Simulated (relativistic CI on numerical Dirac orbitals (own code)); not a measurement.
A reference radial Dirac CI calculation of Hs32+ gave the lowest total energy -42284.07853 Ha in 12 SCF steps, from this input:

```
atom Hs  Z=108  charge=32  electrons=76
nucleus A=269  rms_radius_fm=5.9666
hamiltonian dirac-coulomb  breit=on  qed=on  c_scale=1
orbitals kli  potential=per-configuration
slater_scale 1
correlation none
mixing on
grid step=0.0125 r_max=6.1
scf mixing=0.4 start=green max_iterations=150 tolerance=2e-08 node_fill=0.05
configurations
  [Xe] 4f14 5d8
end
```

One setting was then changed (and the iteration limit cut to 50), and the output read:

```
SCF 1: [Xe] 4f14 5d8
 iter      energy (Ha)   residual   last orbital (Ha)
      1s not found; potential halved back
error: SCF of 1s2 2s2 2p6 3s2 3p6 3d10 4s2 4p6 4d10 4f14 5s2 5p6 5d8 stopped: an orbital could not be found
end: not converged
```

Which setting was changed?
A. speed of light
B. start potential
C. configuration list
D. end of the grid

A. The speed of light × 0.4. This setting is bad on purpose; its numbers may not be properties of the ion.
